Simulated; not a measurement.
The geometry has C3v symmetry (within 0.05 Å) and had no frequency check at the DFT level, so a distortion to lower symmetry isn't ruled out.

Species: Ga13N13H30 nanodot (charge 0, multiplicity 1).

Method: PBE-D3(BJ)/def2-SVP. No frequencies were computed at this level.

Input:
```yaml
crystal:
  periodic: [false, false, false]
  atoms:
    - { symbol: Ga, position_ang: [-0.536789, -0.536782, -0.536855] }
    - { symbol: N, position_ang: [0.532518, 0.532513, 0.532544] }
    - { symbol: N, position_ang: [-1.694571, -1.694552, 0.518925] }
    - { symbol: N, position_ang: [-1.694613, 0.519139, -1.694609] }
    - { symbol: Ga, position_ang: [-0.472284, 1.701392, 1.701476] }
    - { symbol: N, position_ang: [0.519117, -1.694616, -1.694615] }
    - { symbol: Ga, position_ang: [1.701388, -0.472306, 1.70147] }
    - { symbol: Ga, position_ang: [1.701353, 1.701336, -0.472395] }
    - { symbol: Ga, position_ang: [-2.800709, -0.659619, 1.773296] }
    - { symbol: Ga, position_ang: [-2.800636, 1.773462, -0.659467] }
    - { symbol: N, position_ang: [-1.68786, 0.557462, 2.744168] }
    - { symbol: N, position_ang: [-1.68774, 2.744192, 0.557628] }
    - { symbol: Ga, position_ang: [-0.659648, -2.800705, 1.77329] }
    - { symbol: Ga, position_ang: [-0.659592, 1.773296, -2.800708] }
    - { symbol: N, position_ang: [0.557448, -1.687873, 2.744163] }
    - { symbol: N, position_ang: [0.557552, 2.744126, -1.687941] }
    - { symbol: Ga, position_ang: [1.773429, -2.800652, -0.659476] }
    - { symbol: Ga, position_ang: [1.773285, -0.659603, -2.800711] }
    - { symbol: N, position_ang: [2.744175, -1.687769, 0.557619] }
    - { symbol: N, position_ang: [2.744131, 0.557526, -1.687943] }
    - { symbol: N, position_ang: [-3.89145, 0.52409, 0.524151] }
    - { symbol: Ga, position_ang: [-0.560191, -0.560195, 3.943795] }
    - { symbol: Ga, position_ang: [-0.560007, 3.943783, -0.560193] }
    - { symbol: N, position_ang: [0.524052, -3.891457, 0.524145] }
    - { symbol: N, position_ang: [0.523983, 0.523985, -3.89162] }
    - { symbol: Ga, position_ang: [3.943778, -0.560049, -0.560201] }
    - { symbol: H, position_ang: [-2.297735, -2.297708, -0.055623] }
    - { symbol: H, position_ang: [-2.297852, -0.055413, -2.297687] }
    - { symbol: H, position_ang: [0.425366, 2.584528, 2.584745] }
    - { symbol: H, position_ang: [-0.055443, -2.297846, -2.297693] }
    - { symbol: H, position_ang: [2.584536, 0.425331, 2.584741] }
    - { symbol: H, position_ang: [2.584585, 2.584558, 0.425218] }
    - { symbol: H, position_ang: [-3.753727, -1.568244, 2.561388] }
    - { symbol: H, position_ang: [-3.753876, 2.561611, -1.567801] }
    - { symbol: H, position_ang: [-2.254374, 1.148538, 3.366721] }
    - { symbol: H, position_ang: [-2.254161, 3.36685, 1.148685] }
    - { symbol: H, position_ang: [-1.568282, -3.753714, 2.561381] }
    - { symbol: H, position_ang: [-1.56803, 2.56146, -3.753845] }
    - { symbol: H, position_ang: [1.148519, -2.254394, 3.366713] }
    - { symbol: H, position_ang: [1.148667, 3.366623, -2.25448] }
    - { symbol: H, position_ang: [2.561565, -3.753899, -1.567814] }
    - { symbol: H, position_ang: [2.561437, -1.568048, -3.753852] }
    - { symbol: H, position_ang: [3.366827, -2.2542, 1.148674] }
    - { symbol: H, position_ang: [3.366633, 1.148636, -2.254482] }
    - { symbol: H, position_ang: [-4.537203, -0.03955, -0.039574] }
    - { symbol: H, position_ang: [-4.501034, 1.107493, 1.107506] }
    - { symbol: H, position_ang: [0.381195, 0.38118, 4.7331] }
    - { symbol: H, position_ang: [-1.544907, -1.544898, 4.661257] }
    - { symbol: H, position_ang: [0.381478, 4.732995, 0.381171] }
    - { symbol: H, position_ang: [-1.544749, 4.661323, -1.544787] }
    - { symbol: H, position_ang: [-0.039589, -4.537214, -0.039573] }
    - { symbol: H, position_ang: [1.107455, -4.501038, 1.107505] }
    - { symbol: H, position_ang: [-0.039738, -0.03973, -4.537305] }
    - { symbol: H, position_ang: [1.107318, 1.107316, -4.501289] }
    - { symbol: H, position_ang: [4.732995, 0.38143, 0.381167] }
    - { symbol: H, position_ang: [4.661304, -1.544797, -1.544801] }
basis:
  gaussian: { orbitals: def2-svp }
hamiltonian:
  xc: pbe
  dispersion: d3bj
relax:
  max_steps: 150
  f_tol: 0.02
scf:
  lower_state_search: "off"
```

Output:

```
Functional definition: PBE
these checks for a lower state are left out or cut short: stability, starts, cluster_reference, orbital_swaps, neighbouring_geometries, increment
8591 factors; their error is unknown
mean field evaluation 1: about -700465.8847 eV, gradient 2.4e2 eV
mean field evaluation 2: about -700104.6739 eV, gradient 4.5e2 eV
mean field evaluation 4: about -700563.2305 eV, gradient 4.3e1 eV
mean field evaluation 8: about -700566.8223 eV, gradient 1.0e0 eV
mean field evaluation 16: about -700566.4196 eV, gradient 1.9e-2 eV
mean field -700566.41955016 eV, -25745.3410574939 hartree, gradient 3.8e-6 eV, S^2 0.000000; 0 other end points of the search recorded, 0 dependent functions left out
reference -700566.41965023 eV, -25745.3410611715 hartree; 262, 262 occupied and 486, 486 virtual orbitals, 8591 factors
relax step   1: F+E_penalty+E_count = -700569.78622161 eV  Δ(F+E_penalty+E_count) = +0.000e0 eV  max|allowed force component| = 9.561e-1 eV/Å  Δτ_max = 0.0000 Å  (24 SCF iters, accepted)
these checks for a lower state are left out or cut short: stability, starts, cluster_reference, orbital_swaps, neighbouring_geometries, increment
8591 factors; their error is unknown
mean field evaluation 32: about -700567.4557 eV, gradient 1.6e-4 eV
mean field -700567.45568250 eV, -25745.3791346553 hartree, gradient 1.3e-6 eV, S^2 0.000000; 0 other end points of the search recorded, 0 dependent functions left out
reference -700567.45578370 eV, -25745.3791383741 hartree; 262, 262 occupied and 486, 486 virtual orbitals, 8591 factors
relax step   2: F+E_penalty+E_count = -700570.71574330 eV  Δ(F+E_penalty+E_count) = -9.295e-1 eV  max|allowed force component| = 2.638e-1 eV/Å  Δτ_max = 0.1641 Å  (26 SCF iters, accepted)
these checks for a lower state are left out or cut short: stability, starts, cluster_reference, orbital_swaps, neighbouring_geometries, increment
8591 factors; their error is unknown
mean field -700567.56877905 eV, -25745.3832908767 hartree, gradient 1.6e-6 eV, S^2 0.000000; 0 other end points of the search recorded, 0 dependent functions left out
reference -700567.56888056 eV, -25745.3832946072 hartree; 262, 262 occupied and 486, 486 virtual orbitals, 8591 factors
relax step   3: F+E_penalty+E_count = -700570.80394918 eV  Δ(F+E_penalty+E_count) = -8.821e-2 eV  max|allowed force component| = 1.350e-1 eV/Å  Δτ_max = 0.0911 Å  (21 SCF iters, accepted)
these checks for a lower state are left out or cut short: stability, starts, cluster_reference, orbital_swaps, neighbouring_geometries, increment
8591 factors; their error is unknown
mean field -700567.57978466 eV, -25745.3836953253 hartree, gradient 1.5e-6 eV, S^2 0.000000; 0 other end points of the search recorded, 0 dependent functions left out
reference -700567.57988628 eV, -25745.3836990597 hartree; 262, 262 occupied and 486, 486 virtual orbitals, 8591 factors
relax step   4: F+E_penalty+E_count = -700570.81131096 eV  Δ(F+E_penalty+E_count) = -7.362e-3 eV  max|allowed force component| = 6.013e-2 eV/Å  Δτ_max = 0.0365 Å  (21 SCF iters, accepted)
these checks for a lower state are left out or cut short: stability, starts, cluster_reference, orbital_swaps, neighbouring_geometries, increment
8591 factors; their error is unknown
mean field -700567.58118781 eV, -25745.3837468903 hartree, gradient 1.4e-6 eV, S^2 0.000000; 0 other end points of the search recorded, 0 dependent functions left out
reference -700567.58128944 eV, -25745.3837506250 hartree; 262, 262 occupied and 486, 486 virtual orbitals, 8591 factors
relax step   5: F+E_penalty+E_count = -700570.81369910 eV  Δ(F+E_penalty+E_count) = -2.388e-3 eV  max|allowed force component| = 3.392e-2 eV/Å  Δτ_max = 0.0256 Å  (21 SCF iters, accepted)
these checks for a lower state are left out or cut short: stability, starts, cluster_reference, orbital_swaps, neighbouring_geometries, increment
8591 factors; their error is unknown
mean field -700567.58220952 eV, -25745.3837844374 hartree, gradient 1.4e-6 eV, S^2 0.000000; 0 other end points of the search recorded, 0 dependent functions left out
reference -700567.58231120 eV, -25745.3837881739 hartree; 262, 262 occupied and 486, 486 virtual orbitals, 8591 factors
relax step   6: F+E_penalty+E_count = -700570.81436200 eV  Δ(F+E_penalty+E_count) = -6.629e-4 eV  max|allowed force component| = 2.445e-2 eV/Å  Δτ_max = 0.0146 Å  (22 SCF iters, accepted)
these checks for a lower state are left out or cut short: stability, starts, cluster_reference, orbital_swaps, neighbouring_geometries, increment
8591 factors; their error is unknown
mean field evaluation 64: about -700567.9865 eV, gradient 4.2e-1 eV
mean field -700567.58222312 eV, -25745.3837849370 hartree, gradient 2.2e-6 eV, S^2 0.000000; 0 other end points of the search recorded, 0 dependent functions left out
reference -700567.58232479 eV, -25745.3837886735 hartree; 262, 262 occupied and 486, 486 virtual orbitals, 8591 factors
relax step   7: F+E_penalty+E_count = -700570.81443129 eV  Δ(F+E_penalty+E_count) = -6.929e-5 eV  max|allowed force component| = 2.660e-3 eV/Å  Δτ_max = 0.0017 Å  (14 SCF iters, accepted)
Total energy: -700570.81453296 eV, -25745.5025701329 hartree
Atom 0 at    -0.520938    -0.520932    -0.521124 Å, force     0.001413     0.001413     0.001398 eV/Å
Atom 1 at     0.584330     0.584323     0.584253 Å, force    -0.000278    -0.000278    -0.000202 eV/Å
Atom 2 at    -1.673957    -1.673941     0.599881 Å, force    -0.000394    -0.000394    -0.002642 eV/Å
Atom 3 at    -1.674075     0.599919    -1.674016 Å, force    -0.000383    -0.002660    -0.000378 eV/Å
Atom 4 at    -0.513344     1.750953     1.750836 Å, force     0.000796     0.000705     0.000701 eV/Å
Atom 5 at     0.599898    -1.674079    -1.674020 Å, force    -0.002660    -0.000383    -0.000377 eV/Å
Atom 6 at     1.750951    -0.513365     1.750831 Å, force     0.000705     0.000796     0.000701 eV/Å
Atom 7 at     1.750867     1.750850    -0.513420 Å, force     0.000754     0.000754     0.000775 eV/Å
Atom 8 at    -2.899498    -0.660647     1.799243 Å, force    -0.000452     0.002582     0.002351 eV/Å
Atom 9 at    -2.899615     1.799329    -0.660739 Å, force    -0.000463     0.002341     0.002572 eV/Å
Atom 10 at    -1.692754     0.500775     2.772546 Å, force    -0.000881    -0.001065     0.000165 eV/Å
Atom 11 at    -1.692791     2.772602     0.500673 Å, force    -0.000842     0.000182    -0.001047 eV/Å
Atom 12 at    -0.660675    -2.899494     1.799239 Å, force     0.002582    -0.000452     0.002351 eV/Å
Atom 13 at    -0.660774     1.799225    -2.899627 Å, force     0.002606     0.002356    -0.000424 eV/Å
Atom 14 at     0.500762    -1.692764     2.772542 Å, force    -0.001065    -0.000881     0.000165 eV/Å
Atom 15 at     0.500722     2.772587    -1.692956 Å, force    -0.001082     0.000196    -0.000856 eV/Å
Atom 16 at     1.799297    -2.899632    -0.660748 Å, force     0.002341    -0.000463     0.002572 eV/Å
Atom 17 at     1.799213    -0.660788    -2.899632 Å, force     0.002356     0.002606    -0.000424 eV/Å
Atom 18 at     2.772585    -1.692821     0.500665 Å, force     0.000182    -0.000842    -0.001047 eV/Å
Atom 19 at     2.772589     0.500696    -1.692961 Å, force     0.000196    -0.001082    -0.000856 eV/Å
Atom 20 at    -3.936049     0.540085     0.539969 Å, force     0.000333    -0.000648    -0.000661 eV/Å
Atom 21 at    -0.598438    -0.598439     4.093291 Å, force     0.000031     0.000030    -0.001824 eV/Å
Atom 22 at    -0.598226     4.093349    -0.598189 Å, force     0.000048    -0.001804    -0.000012 eV/Å
Atom 23 at     0.540045    -3.936055     0.539962 Å, force    -0.000648     0.000333    -0.000661 eV/Å
Atom 24 at     0.539672     0.539673    -3.936078 Å, force    -0.000665    -0.000665     0.000329 eV/Å
Atom 25 at     4.093341    -0.598268    -0.598197 Å, force    -0.001804     0.000047    -0.000012 eV/Å
Atom 26 at    -2.267609    -2.267585    -0.000421 Å, force     0.000178     0.000178     0.000199 eV/Å
Atom 27 at    -2.267755    -0.000430    -2.267582 Å, force     0.000183     0.000179     0.000170 eV/Å
Atom 28 at     0.272630     2.715468     2.715750 Å, force    -0.000256    -0.000592    -0.000601 eV/Å
Atom 29 at    -0.000458    -2.267751    -2.267586 Å, force     0.000179     0.000183     0.000170 eV/Å
Atom 30 at     2.715476     0.272596     2.715745 Å, force    -0.000592    -0.000256    -0.000601 eV/Å
Atom 31 at     2.715565     2.715536     0.272613 Å, force    -0.000593    -0.000593    -0.000249 eV/Å
Atom 32 at    -3.937565    -1.566360     2.568523 Å, force     0.000182    -0.000212    -0.000055 eV/Å
Atom 33 at    -3.937213     2.568866    -1.566760 Å, force     0.000182    -0.000053    -0.000200 eV/Å
Atom 34 at    -2.257949     1.098536     3.397681 Å, force    -0.000060    -0.000269    -0.000142 eV/Å
Atom 35 at    -2.258000     3.397732     1.098431 Å, force    -0.000053    -0.000157    -0.000278 eV/Å
Atom 36 at    -1.566397    -3.937553     2.568519 Å, force    -0.000212     0.000182    -0.000055 eV/Å
Atom 37 at    -1.566742     2.568429    -3.937535 Å, force    -0.000200    -0.000048     0.000176 eV/Å
Atom 38 at     1.098518    -2.257966     3.397675 Å, force    -0.000269    -0.000060    -0.000142 eV/Å
Atom 39 at     1.098436     3.397706    -2.258217 Å, force    -0.000274    -0.000163    -0.000055 eV/Å
Atom 40 at     2.568821    -3.937237    -1.566773 Å, force    -0.000053     0.000182    -0.000200 eV/Å
Atom 41 at     2.568406    -1.566762    -3.937543 Å, force    -0.000048    -0.000200     0.000176 eV/Å
Atom 42 at     3.397710    -2.258038     1.098421 Å, force    -0.000157    -0.000053    -0.000278 eV/Å
Atom 43 at     3.397713     1.098404    -2.258221 Å, force    -0.000163    -0.000274    -0.000055 eV/Å
Atom 44 at    -4.577870    -0.030784    -0.030774 Å, force    -0.000218    -0.000518    -0.000534 eV/Å
Atom 45 at    -4.572576     1.114413     1.114358 Å, force     0.000293     0.000088     0.000104 eV/Å
Atom 46 at     0.368177     0.368165     4.888258 Å, force     0.000138     0.000138     0.000372 eV/Å
Atom 47 at    -1.603846    -1.603837     4.808608 Å, force    -0.000286    -0.000286     0.000053 eV/Å
Atom 48 at     0.368912     4.887237     0.368788 Å, force     0.000144     0.000361     0.000157 eV/Å
Atom 49 at    -1.603091     4.809729    -1.603344 Å, force    -0.000294     0.000054    -0.000289 eV/Å
Atom 50 at    -0.030830    -4.577872    -0.030780 Å, force    -0.000519    -0.000218    -0.000534 eV/Å
Atom 51 at     1.114369    -4.572587     1.114350 Å, force     0.000088     0.000292     0.000104 eV/Å
Atom 52 at    -0.031393    -0.031384    -4.577451 Å, force    -0.000538    -0.000538    -0.000202 eV/Å
Atom 53 at     1.113772     1.113769    -4.573078 Å, force     0.000081     0.000081     0.000263 eV/Å
Atom 54 at     4.887241     0.368860     0.368781 Å, force     0.000361     0.000144     0.000157 eV/Å
Atom 55 at     4.809710    -1.603138    -1.603356 Å, force     0.000054    -0.000294    -0.000289 eV/Å
Dipole moment:    -1.282437    -1.282422    -1.282145 e Å
Checks for a lower state left out: stability, starts, cluster_reference, orbital_swaps, neighbouring_geometries, increment
```

Cost: very roughly 17 core-minutes.
